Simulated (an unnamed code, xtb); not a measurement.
One start, two levels: ClH5O2Si2 (intended: SMILES O[Si](O)([SiH3])Cl), torsions set: H6-O1-Si2-Cl5 = -60 deg, Cl5-Si2-O3-H7 = 180 deg, Cl5-Si2-Si4-H8 = 0 deg.

```xyz
10

O      0.3076     0.9136     1.7192
Si    -0.5329     0.3198     0.3456
O     -0.8645     1.6171    -0.7287
Si     0.7210    -1.2107    -0.6923
Cl    -2.3316    -0.5595     0.9588
H     -0.3077     1.5762     2.1231
H      0.0258     1.9768    -0.9708
H      0.0038    -2.4940    -0.7133
H      1.9930    -1.3685     0.0282
H      0.9856    -0.7705    -2.0699
```
Charge 0, spin multiplicity 1.

With GFN2-xTB (xtb) the first stationary point (probably a shallow saddle point (23i cm⁻¹; another run reaches a lower structure with the same bonds); C1) lies 0.52 eV below the start; after following the imaginary mode down by a further 0.001 eV, the intended bonds are there; point group C1.

Problem. What does PBE0/def2-TZVP, restricted (unnamed code) give from the same start?

Solution. The same connectivity: the first stationary point (minimum) lies 0.45 eV below the start; the intended bonds are there; point group C1.
Bonds (Å): O1–Si2 1.636, O1–H6 0.960, Si2–O3 1.639, Si2–Si4 2.335, Si2–Cl5 2.055, O3–H7 0.959, Si4–H8 1.486, Si4–H9 1.485, Si4–H10 1.489; angles (°): Si2–O1–H6 118.4, O1–Si2–O3 112.5, O1–Si2–Si4 106.6, O1–Si2–Cl5 110.1, O3–Si2–Si4 113.9, O3–Si2–Cl5 103.3, Si4–Si2–Cl5 110.5, Si2–O3–H7 116.9, Si2–Si4–H8 109.3, Si2–Si4–H9 110.3, Si2–Si4–H10 109.7, H8–Si4–H9 109.6, H8–Si4–H10 108.8, H9–Si4–H10 109.2. PBE0: Another start of this set ends 0.046 eV lower at this level (same bonds; that end against this one: another conformation, Cl–Si–O–H torsions 29/68° against 48/175°; C1). Bonds are judged by distance (1.2 times the sum of covalent radii, 1.32 for bridging hydrogen, 1.5 where pieces are held stiffly; atoms across a flat four-ring of two O, N, S or halogen bridges, and doubly bridged s-block atoms, are not joined).
